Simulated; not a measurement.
Values are calculated unless marked as measured or tabulated.
All-electron atom: Bk23+ in [Xe] 4f14 5d6. Code: a radial shooting solver on a logarithmic mesh with Libxc functionals. Model: Dirac Kohn-Sham, relativistic LDA (MacDonald-Vosko exchange, VWN5 correlation), spin-unpolarised, spherical densities, finite nucleus; open shells fill j = l - 1/2 first; Fermi nuclear charge, rms radius 5.82 fm (estimated from 0.836 A^(1/3) + 0.57 fm).

Radial electron density D(r) = 4 pi r^2 rho(r):

```
   r/bohr * D(r) (the largest magnitude, 189, reaches the edge; | marks zero)
0.0005925 |   *
0.0007715 |     *
 0.001005 |        *
 0.001308 |           *
 0.001717 |                *
 0.002236 |                     *
 0.002911 |                           *
 0.003791 |                                 *
 0.004976 |                                       *
 0.006479 |                                           *
 0.008437 |                                            *
  0.01099 |                                          *
  0.01431 |                                       *
  0.01878 |                                       *
  0.02445 |                                            *
  0.03184 |                                                   *
  0.04146 |                                                      *
  0.05441 |                                                *
  0.07085 |                                            *
  0.09226 |                                                  *
   0.1201 |                                                    *
   0.1577 |                                       *
   0.2053 |                                  *
   0.2674 |                                       *
   0.3482 |                             *
    0.457 |               *
    0.595 |          *
   0.7748 |      *
    1.009 | *
    1.324 *
    1.724 *
```

D(r) has 4 maxima, at r = 0.00804, 0.0392, 0.110, 0.267 bohr, and minima at 0.0168, 0.0686, 0.194 bohr, inside which lie 2.10, 10.81, 30.32 electrons.

The run behind this took 0.14 s (wall time) on one thread (processor not recorded).
